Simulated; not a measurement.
All-electron atom: Ru V in [Ar] 3d10 4s1 4p6 4d5 (not the ground configuration).

Calculated with a radial shooting solver on a logarithmic mesh with Libxc functionals: scalar-relativistic Kohn-Sham, BLYP, spin-polarised, spherical densities, finite nucleus; open shells are filled with parallel spins first (spin-orbit coupling, left out, can overturn this in heavy ions); Fermi nuclear charge, rms radius 4.4809 fm.

Energy parts (Ry):
| part | energy |
|---|---|
| total | -9050.09596 |
| kinetic | 9359.00561 |
| electron-nucleus | -21671.35687 |
| Hartree | 3527.07142 |
| exchange-correlation | -264.81612 |

Orbitals (lengths in bohr, moments of r in powers of bohr; r(90%) holds 90 % of the orbital's charge):
| orbital | occ. | eigenvalue (Ry) | <r^4> | r(90%) |
|---|---|---|---|---|
| 1s up | 1 | -1616.806 | 5.907e-06 | 0.0599 |
| 1s down | 1 | -1616.786 | 5.907e-06 | 0.0599 |
| 2s up | 1 | -236.0334 | 0.001076 | 0.225 |
| 2s down | 1 | -235.9504 | 0.001075 | 0.225 |
| 2p up | 3 | -211.8541 | 0.0007705 | 0.207 |
| 2p down | 3 | -211.7874 | 0.0007700 | 0.207 |
| 3s up | 1 | -44.93013 | 0.05315 | 0.594 |
| 3s down | 1 | -44.87142 | 0.05294 | 0.594 |
| 3p up | 3 | -36.98924 | 0.05781 | 0.608 |
| 3p down | 3 | -36.92471 | 0.05746 | 0.607 |
| 3d up | 5 | -24.21142 | 0.05943 | 0.611 |
| 3d down | 5 | -24.12429 | 0.05873 | 0.610 |
| 4s up | 1 | -9.62997 | 1.873 | 1.44 |
| 4s down | 0 | -9.23200 | 1.889 | 1.45 |
| 4p up | 3 | -7.35890 | 2.747 | 1.59 |
| 4p down | 3 | -6.95989 | 2.841 | 1.60 |
| 4d up | 5 | -4.03887 | 7.263 | 2.04 |
| 4d down | 0 | -3.68161 | 8.560 | 2.12 |

The highest occupied level is 4d up at -54.952 eV. The configuration is held as typed, so some empty levels lie below it. Summed over all electrons, <r^2> = 23.08 bohr^2, which gives a Langevin (diamagnetic) susceptibility term of -18.3 x 10^-6 cm^3/mol. The spin density at the nucleus is 184.0 e/bohr^3 (1s 0.7, 2s -1.4, 3s 0.8, 4s 183.9). The electron density at the nucleus is 1.124e+05 e/bohr^3 (large components only). Spin moment in Bohr magnetons: 6. The density falls to 0.001 e/bohr^3 at r = 3.01 bohr.

Timing: the run behind this took 0.18 s of wall time on one thread (processor not recorded).
